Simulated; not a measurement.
Consider the formal exchange of groups at the Sb–C bond: `[CH3][SbH][SH]` + `NCSS` → `[SH][SbH2]` + `CNCSS`.

Gas-phase electronic energies from the program, PBE0-D4/def2-TZVP geometries. CBS: MP2 limit from def2 TZ/QZ plus the TZ coupled-cluster correction, frozen cores. Functionals use def2-TZVPP. B3LYP here is the variant with VWN-RPA as its local correlation; programs differ in this. Elements past krypton have def2 core potentials. For Sb outer-core shells are correlated without core-valence functions, which leaves a few kJ/mol of doubt a bond. One conformer a species, not always the lowest.

`[CH3][SbH][SH]`:

Cartesian coordinates in Å:
```
C -0.542 -0.753 -0.696
Sb -0.400 -0.093 1.351
S 1.916 0.635 1.281
H 0.043 -1.665 -0.807
H -0.163 0.011 -1.374
H -1.588 -0.963 -0.929
H -1.068 1.447 1.003
H 1.801 1.380 0.170
```

`NCSS`:

Cartesian coordinates in Å:
```
N -1.136 0.385 0.776
C -0.669 0.112 -0.539
S 0.599 -1.219 -0.736
S 2.090 -0.552 0.482
H -1.529 -0.442 1.209
H -0.380 0.716 1.363
H -0.254 1.019 -0.981
H -1.487 -0.236 -1.176
H 2.765 0.216 -0.398
```

`[SH][SbH2]`:

Z-matrix (Å, degrees):
```
Sb
S 1 2.426
H 1 1.710 2 94.5
H 1 1.710 2 94.3 3 90.8
H 2 1.342 1 93.1 3 133.7
```

`CNCSS`:

Z-matrix (Å, degrees):
```
C
N 1 1.447
H 1 1.091 2 109.3
H 1 1.093 2 109.3 3 -117.7
H 1 1.098 2 113.7 3 121.7
C 2 1.414 1 115.7 3 179.7
H 2 1.013 1 111.3 3 -53.6
S 6 1.863 2 117.4 1 61.3
H 6 1.090 2 110.2 1 -176.4
H 6 1.095 2 110.7 1 -56.0
S 8 2.037 6 101.2 2 56.6
H 11 1.349 8 99.5 6 87.4
```

| species | B3LYP energy (Eh) |
| --- | --- |
| `[CH3][SbH][SH]` | -679.70955 |
| `NCSS` | -892.35595 |
| `[SH][SbH2]` | -640.37218 |
| `CNCSS` | -931.67551 |

Question: Work out ΔE.

Answer: ΔE = (-640.37218) + (-931.67551) − (-679.70955) − (-892.35595) = 0.01781 Eh = +46.8 kJ/mol. CCSD(T)/CBS gives +53.7 kJ/mol.

Largest T1 diagnostic among the species: 0.013.

In def2-TZVPP, CCSD(T) changes the Hartree–Fock value by +4.3 kJ/mol (the triples alone add +0.6 kJ/mol) and MP2 changes it by +9.9 kJ/mol.

Wall times of runs on species here (5 to 12 atoms): PBE0-D4/def2-TZVPP single point (4 runs), 1.4 to 4 s each on 2 to 4 threads; PBE0-D4/def2-TZVP relaxation (4 runs), 9 to 38 s each on 2 to 4 threads; CCSD(T)/def2-TZVPP single point (4 runs), 14 s to 4 min each on 2 to 4 threads; PBE0-D4/def2-TZVP vibrational analysis (3 runs), 34 s to 2.2 min each on 2 threads. They ran on Arm Neoverse V1 or Arm Neoverse V2. The hosts were shared, so the times are rough. The program was a development build.
